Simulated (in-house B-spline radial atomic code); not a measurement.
Inner levels of dubnium as electrons are removed. A shift is the extra binding of the orbital against the neutral atom ([Rn] 5f14 6d3 7s2). Computed with a B-spline radial code for spherical atoms: non-relativistic Hartree-Fock, average of the configuration, point nuclei.

For ions that NIST doesn't list, the configuration is carried over from the isoelectronic series.

This level leaves out relativity, spin-orbit splitting included, which matters for heavy ions.

```json
{"ion": "Db43+", "configuration": "[Kr] 4d10 4f14 5s2", "shift of 3p (eV)": "1525.32", "shift of 2s (eV)": "1563.67", "shift of 2p (eV)": "1567.18", "radius of 3p (bohr)": "0.13915", "radius of 2s (bohr)": "0.059875", "radius of 2p (bohr)": "0.050454", "Σ<r²> (bohr²)": "3.9468", "change of density at nucleus (bohr⁻³)": "723.5"}
{"ion": "Db44+", "configuration": "[Kr] 4d10 4f14 5s1", "shift of 3p (eV)": "1580.43", "shift of 2s (eV)": "1620.94", "shift of 2p (eV)": "1625.25", "radius of 3p (bohr)": "0.13913", "radius of 2s (bohr)": "0.059875", "radius of 2p (bohr)": "0.050452", "Σ<r²> (bohr²)": "3.6043", "change of density at nucleus (bohr⁻³)": "-291.27"}
{"ion": "Db45+", "configuration": "[Kr] 4d10 4f14", "shift of 3p (eV)": "1636.01", "shift of 2s (eV)": "1678.74", "shift of 2p (eV)": "1683.87", "radius of 3p (bohr)": "0.13911", "radius of 2s (bohr)": "0.059874", "radius of 2p (bohr)": "0.05045", "Σ<r²> (bohr²)": "3.2676", "change of density at nucleus (bohr⁻³)": "-1331.39"}
{"ion": "Db46+", "configuration": "[Kr] 4d10 4f13", "shift of 3p (eV)": "1730.65", "shift of 2s (eV)": "1775.48", "shift of 2p (eV)": "1780.27", "radius of 3p (bohr)": "0.13903", "radius of 2s (bohr)": "0.059875", "radius of 2p (bohr)": "0.050452", "Σ<r²> (bohr²)": "3.1519", "change of density at nucleus (bohr⁻³)": "-1255.92"}
{"ion": "Db47+", "configuration": "[Kr] 4d10 4f12", "shift of 3p (eV)": "1826.55", "shift of 2s (eV)": "1873.66", "shift of 2p (eV)": "1878.12", "radius of 3p (bohr)": "0.13894", "radius of 2s (bohr)": "0.059876", "radius of 2p (bohr)": "0.050453", "Σ<r²> (bohr²)": "3.0394", "change of density at nucleus (bohr⁻³)": "-1178.51"}
{"ion": "Db48+", "configuration": "[Kr] 4d10 4f11", "shift of 3p (eV)": "1923.7", "shift of 2s (eV)": "1973.29", "shift of 2p (eV)": "1977.4", "radius of 3p (bohr)": "0.13886", "radius of 2s (bohr)": "0.059877", "radius of 2p (bohr)": "0.050454", "Σ<r²> (bohr²)": "2.9302", "change of density at nucleus (bohr⁻³)": "-1099.1"}
{"ion": "Db49+", "configuration": "[Kr] 4d10 4f10", "shift of 3p (eV)": "2022.1", "shift of 2s (eV)": "2074.35", "shift of 2p (eV)": "2078.12", "radius of 3p (bohr)": "0.13876", "radius of 2s (bohr)": "0.059879", "radius of 2p (bohr)": "0.050456", "Σ<r²> (bohr²)": "2.824", "change of density at nucleus (bohr⁻³)": "-1017.72"}
{"ion": "Db50+", "configuration": "[Kr] 4d10 4f9", "shift of 3p (eV)": "2121.72", "shift of 2s (eV)": "2176.84", "shift of 2p (eV)": "2180.26", "radius of 3p (bohr)": "0.13867", "radius of 2s (bohr)": "0.05988", "radius of 2p (bohr)": "0.050457", "Σ<r²> (bohr²)": "2.7207", "change of density at nucleus (bohr⁻³)": "-934.38"}
{"ion": "Db51+", "configuration": "[Kr] 4d10 4f8", "shift of 3p (eV)": "2222.56", "shift of 2s (eV)": "2280.76", "shift of 2p (eV)": "2283.83", "radius of 3p (bohr)": "0.13857", "radius of 2s (bohr)": "0.059881", "radius of 2p (bohr)": "0.050458", "Σ<r²> (bohr²)": "2.6202", "change of density at nucleus (bohr⁻³)": "-849.06"}
{"ion": "Db52+", "configuration": "[Kr] 4d10 4f7", "shift of 3p (eV)": "2324.63", "shift of 2s (eV)": "2386.11", "shift of 2p (eV)": "2388.83", "radius of 3p (bohr)": "0.13847", "radius of 2s (bohr)": "0.059882", "radius of 2p (bohr)": "0.05046", "Σ<r²> (bohr²)": "2.5224", "change of density at nucleus (bohr⁻³)": "-761.78"}
{"ion": "Db53+", "configuration": "[Kr] 4d10 4f6", "shift of 3p (eV)": "2427.89", "shift of 2s (eV)": "2492.89", "shift of 2p (eV)": "2495.24", "radius of 3p (bohr)": "0.13836", "radius of 2s (bohr)": "0.059883", "radius of 2p (bohr)": "0.050461", "Σ<r²> (bohr²)": "2.4273", "change of density at nucleus (bohr⁻³)": "-672.53"}
{"ion": "Db54+", "configuration": "[Kr] 4d10 4f5", "shift of 3p (eV)": "2532.36", "shift of 2s (eV)": "2601.08", "shift of 2p (eV)": "2603.07", "radius of 3p (bohr)": "0.13826", "radius of 2s (bohr)": "0.059884", "radius of 2p (bohr)": "0.050462", "Σ<r²> (bohr²)": "2.3346", "change of density at nucleus (bohr⁻³)": "-581.32"}
{"ion": "Db55+", "configuration": "[Kr] 4d10 4f4", "shift of 3p (eV)": "2638.02", "shift of 2s (eV)": "2710.69", "shift of 2p (eV)": "2712.32", "radius of 3p (bohr)": "0.13814", "radius of 2s (bohr)": "0.059885", "radius of 2p (bohr)": "0.050463", "Σ<r²> (bohr²)": "2.2443", "change of density at nucleus (bohr⁻³)": "-488.13"}
{"ion": "Db56+", "configuration": "[Kr] 4d10 4f3", "shift of 3p (eV)": "2744.86", "shift of 2s (eV)": "2821.72", "shift of 2p (eV)": "2822.98", "radius of 3p (bohr)": "0.13803", "radius of 2s (bohr)": "0.059886", "radius of 2p (bohr)": "0.050465", "Σ<r²> (bohr²)": "2.1564", "change of density at nucleus (bohr⁻³)": "-392.98"}
{"ion": "Db57+", "configuration": "[Kr] 4d10 4f2", "shift of 3p (eV)": "2852.87", "shift of 2s (eV)": "2934.15", "shift of 2p (eV)": "2935.05", "radius of 3p (bohr)": "0.13791", "radius of 2s (bohr)": "0.059887", "radius of 2p (bohr)": "0.050466", "Σ<r²> (bohr²)": "2.0707", "change of density at nucleus (bohr⁻³)": "-295.85"}
{"ion": "Db58+", "configuration": "[Kr] 4d10 4f1", "shift of 3p (eV)": "2962.06", "shift of 2s (eV)": "3048", "shift of 2p (eV)": "3048.53", "radius of 3p (bohr)": "0.13779", "radius of 2s (bohr)": "0.059887", "radius of 2p (bohr)": "0.050467", "Σ<r²> (bohr²)": "1.9871", "change of density at nucleus (bohr⁻³)": "-196.76"}
{"ion": "Db59+", "configuration": "[Kr] 4d10", "shift of 3p (eV)": "3072.4", "shift of 2s (eV)": "3163.25", "shift of 2p (eV)": "3163.41", "radius of 3p (bohr)": "0.13766", "radius of 2s (bohr)": "0.059888", "radius of 2p (bohr)": "0.050468", "Σ<r²> (bohr²)": "1.9056", "change of density at nucleus (bohr⁻³)": "-95.71"}
{"ion": "Db60+", "configuration": "[Kr] 4d9", "shift of 3p (eV)": "3176.02", "shift of 2s (eV)": "3278.43", "shift of 2p (eV)": "3279.66", "radius of 3p (bohr)": "0.13753", "radius of 2s (bohr)": "0.05988", "radius of 2p (bohr)": "0.05046", "Σ<r²> (bohr²)": "1.8112", "change of density at nucleus (bohr⁻³)": "23.176"}
{"ion": "Db61+", "configuration": "[Kr] 4d8", "shift of 3p (eV)": "3280.44", "shift of 2s (eV)": "3394.65", "shift of 2p (eV)": "3396.98", "radius of 3p (bohr)": "0.13739", "radius of 2s (bohr)": "0.059871", "radius of 2p (bohr)": "0.050452", "Σ<r²> (bohr²)": "1.7183", "change of density at nucleus (bohr⁻³)": "143.74"}
```

Run times: 20 timed runs behind this took 0.05 to 0.13 s of wall time each (median 0.08 s), on one thread (processor not recorded).
